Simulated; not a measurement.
One change: `[CH3][SnH]([OH])[CH]=O` becomes `[CH3][SnH]([OH])[OH]`.

PBE0-D4/def2-TZVP geometries, multiplicity 1. Each molecule was computed in one conformer, which needn't be the lowest.

Elements past krypton have def2 core potentials.

```csv
property,`[CH3][SnH]([OH])[CH]=O`
HOMO energy (PBE0/def2-TZVPP) / eV,-6.68
size of the dipole moment (B3LYP/def2-TZVPP) / D,1.65
size of the dipole moment (ωB97M-V/def2-TZVPP) / D,1.73
LUMO energy (PBE0/def2-TZVPP) / eV,-1.52
LUMO energy (ωB97M-V/def2-TZVPP) / eV,0.67
HOMO–LUMO gap (PBE/def2-TZVPP) / eV,2.67
```

Question: Give the same properties after the change, and the shifts. (Estimate.)

Answer: Computed: 
```csv
property,`[CH3][SnH]([OH])[OH]`,shift
HOMO energy (PBE0/def2-TZVPP) / eV,-8.21,-1.53
size of the dipole moment (B3LYP/def2-TZVPP) / D,1.17,-0.48
size of the dipole moment (ωB97M-V/def2-TZVPP) / D,1.17,-0.56
LUMO energy (PBE0/def2-TZVPP) / eV,-0.16,1.36
LUMO energy (ωB97M-V/def2-TZVPP) / eV,1.49,0.82
HOMO–LUMO gap (PBE/def2-TZVPP) / eV,5.49,2.82
```

With PBE0 the HOMO falls by 1.53 eV and the LUMO rises by 1.36 eV, so the gap widens by about 2.89 eV. PBE moves the HOMO by -1.25 eV and ωB97M-V by -1.68 eV. The zero-point energy changes by -10.5 kJ/mol with -3 modes. Dipoles are sizes alone; their direction can turn.

Positive LUMOs are unbound, so they and the gaps depend on the basis.

B3LYP here is the variant with VWN-RPA as its local correlation; programs differ in this.

Wall times of runs on species here (10 to 11 atoms): PBE0-D4/def2-TZVPP single point (2 runs), 2.2 to 3.2 s each; B97M-V/def2-TZVPP single point (2 runs), 7.5 to 9.5 s each; PBE0-D4/def2-TZVP relaxation (2 runs), 68 to 83 s each; PBE0-D4/def2-TZVP vibrational analysis (2 runs), 1.7 to 3.1 min each. They ran on 4 threads of Arm Neoverse V1 (where recorded). Some hosts were shared with other jobs. The program was a development build.
